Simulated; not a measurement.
Results of a calculation; reference values are marked as such.
Isoelectronic series with 55 electrons, each ion in its NIST ground configuration. Code: a radial shooting solver on a logarithmic mesh with Libxc functionals. Model: Dirac Kohn-Sham, PBEsol, spin-unpolarised, spherical densities, point nucleus; open shells fill j = l - 1/2 first. Total energies (hartree) and mean radii <r> (bohr):

ion            configuration  E (hartree)   4d5/2   4d3/2   4p3/2   4p1/2
Cs                  [Xe] 6s1   -7787.1475  0.8416  0.8311  0.7484  0.7208
Eu8+   [Kr] 4d10 4f5 5s2 5p2  -10831.5817  0.6487  0.6390  0.6047  0.5762
Lu16+          [Kr] 4d10 4f9  -14486.3564  0.5293  0.5198  0.5068  0.4771
Au24+          [Kr] 4d10 4f9  -18793.3891  0.4379  0.4288  0.4287  0.3987
Fr32+          [Kr] 4d10 4f9  -23807.4615  0.3732  0.3643  0.3702  0.3392
Am40+          [Kr] 4d10 4f9  -29613.2313  0.3252  0.3161  0.3250  0.2923
Lr48+          [Kr] 4d10 4f9  -36337.2892  0.2880  0.2787  0.2891  0.2539

Run times: 7 timed runs behind this needed 0.17 to 0.21 s of wall time each (median 0.18 s), on one thread (processor not recorded).
